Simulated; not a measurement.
Reactions of `C=C[SiH](Cl)C#C[SiH](C)Cl`.

Calculated with an electronic-structure code (gas phase, PBE0-D4/def2-TZVP geometries, no zero-point term in ΔE). CCSD(T)/CBS is the MP2 limit (def2-TZVPP, def2-QZVPP) plus CCSD(T) − MP2 in def2-TZVPP, frozen cores. This one scheme is used for every species, atoms too. DFT in def2-TZVPP. B3LYP here is the variant with VWN-RPA as its local correlation; programs differ in this. No spin–orbit coupling; open shells (•) take unrestricted orbitals. Spin–orbit coupling would lower the free atoms: a little for C, Cl, Si. For Br outer-core shells are correlated without core-valence functions, so the limit isn't a true one: a few kJ/mol of doubt a bond, and 10 to 20 or more in all where bonds break to atoms. Scalar relativity is left out up to krypton. Each species was taken in one conformer, which may not be the lowest.

```json
{"reaction": "`C=C[Si@H](Cl)C#C[Si@H](C)Cl` + HBr → `C=C[SiH](Cl)Br` + `C#C[SiH](C)Cl`", "CCSD(T)/CBS(def2) (kJ/mol)": "-59"}
{"reaction": "`C=C[Si@H](Cl)C#C[Si@H](C)Cl` + `C=C[Si](F)(F)Cl` → `C=C[SiH](Cl)C=C` + `C[SiH](Cl)C#C[Si](F)(F)Cl`", "CCSD(T)/CBS(def2) (kJ/mol)": "9"}
{"reaction": "`C=C[Si@H](Cl)C#C[Si@H](C)Cl` + `F[Si](F)(Cl)Br` → `C=C[SiH](Cl)Br` + `C[SiH](Cl)C#C[Si](F)(F)Cl`", "CCSD(T)/CBS(def2) (kJ/mol)": "-10"}
{"reaction": "`C=C[Si@H](Cl)C#C[Si@H](C)Cl` + H₂O → `C=C[SiH](O)Cl` + `C#C[SiH](C)Cl`", "CCSD(T)/CBS(def2) (kJ/mol)": "-62"}
{"reaction": "`C=C[Si@H](Cl)C#C[Si@H](C)Cl` → 5 C• + 2 Cl• + 8 H• + 2 Si•", "CCSD(T)/CBS(def2) (kJ/mol)": "?"}
{"reaction": "`C=C[Si@H](Cl)C#C[Si@H](C)Cl` + HCl → `C=C[SiH](Cl)Cl` + `C#C[SiH](C)Cl`", "CCSD(T)/CBS(def2) (kJ/mol)": "-61"}
{"reaction": "`C=C[Si@H](Cl)C#C[Si@H](C)Cl` + H₂O → `C[SiH](Cl)C#CO` + `C=C[SiH2]Cl`", "CCSD(T)/CBS(def2) (kJ/mol)": "135"}
{"reaction": "`C=C[Si@H](Cl)C#C[Si@H](C)Cl` + H₂ → `C#C[SiH](C)Cl` + `C=C[SiH2]Cl`", "CCSD(T)/CBS(def2) (kJ/mol)": "?"}
{"reaction": "`C=C[Si@H](Cl)C#C[Si@H](C)Cl` + `S[SiH2]Cl` → `C=C[SiH](Cl)S[SiH2]Cl` + `C#C[SiH](C)Cl`", "CCSD(T)/CBS(def2) (kJ/mol)": "?"}
{"reaction": "`C=C[Si@H](Cl)C#C[Si@H](C)Cl` + `F[Si](F)(Cl)S[SiH2]Cl` → `C=C[SiH](Cl)S[SiH2]Cl` + `C[SiH](Cl)C#C[Si](F)(F)Cl`", "CCSD(T)/CBS(def2) (kJ/mol)": "-12"}
```

**Question.** Fill in the missing values. (Estimate.)

**Answer.** Computed: `C=C[Si@H](Cl)C#C[Si@H](C)Cl` → 5 C• + 2 Cl• + 8 H• + 2 Si•: +6826.5 kJ/mol; `C=C[Si@H](Cl)C#C[Si@H](C)Cl` + H₂ → `C#C[SiH](C)Cl` + `C=C[SiH2]Cl`: +22.3 kJ/mol; `C=C[Si@H](Cl)C#C[Si@H](C)Cl` + `S[SiH2]Cl` → `C=C[SiH](Cl)S[SiH2]Cl` + `C#C[SiH](C)Cl`: -35.6 kJ/mol.

Largest T1 diagnostic: 0.012, for Si•.

Wall-clock times of runs on species here (2 to 17 atoms): CCSD(T)/def2-QZVPP single point (4 runs), 0.15 to 6.5 s each on 2 threads; MP2/def2-QZVPP single point (14 runs), 4.4 to 30 s each on 2 to 4 threads, plus one NVIDIA H100 GPU for 5 of the runs; PBE0-D4/def2-TZVP relaxation (18 runs), 0.15 to 96 s each on 2 to 4 threads, plus one NVIDIA H100 GPU for 5 of the runs; PBE0-D4/def2-TZVP vibrational analysis (13 runs), 0.15 s to 2.8 min each on 2 to 4 threads, plus one NVIDIA H100 GPU for one of the runs. They ran on various AMD EPYC and Arm Neoverse processors (where recorded). Some hosts and some GPUs were shared, and the program was a development build.
